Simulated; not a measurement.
Species: Zn₂, charge 0, multiplicity 1. SMILES: [Zn].[Zn]
Structure (B3LYP-D3(BJ)/def2-TZVP minimum search):
```xyz
2

Zn     0.0000     0.0000    -1.7099
Zn     0.0000     0.0000     1.7099
```
Charge 0, spin multiplicity 1.

Parts of the frozen-core correlation energy in def2-SVP (hartree). Frozen orbitals: 18; correlated occupied orbitals by spin: 12 and 12; virtual: 32 and 32. Spin-orbit coupling is left out. Non-relativistic.

| term | value |
|---|---|
| reference (HF) | -3555.11819 |
| MP2 opposite-spin | … |
| MP2 same-spin | … |
| CCSD correlation | … |
| (T) | -0.01594 |
| T1 diagnostic | 0.011 |
| largest doubles amplitude | 0.085 |

**Question.** What belongs in the gaps?

**Answer.** 
- MP2 opposite-spin, value: -0.36946
- MP2 same-spin, value: -0.20831
- CCSD correlation, value: -0.55449
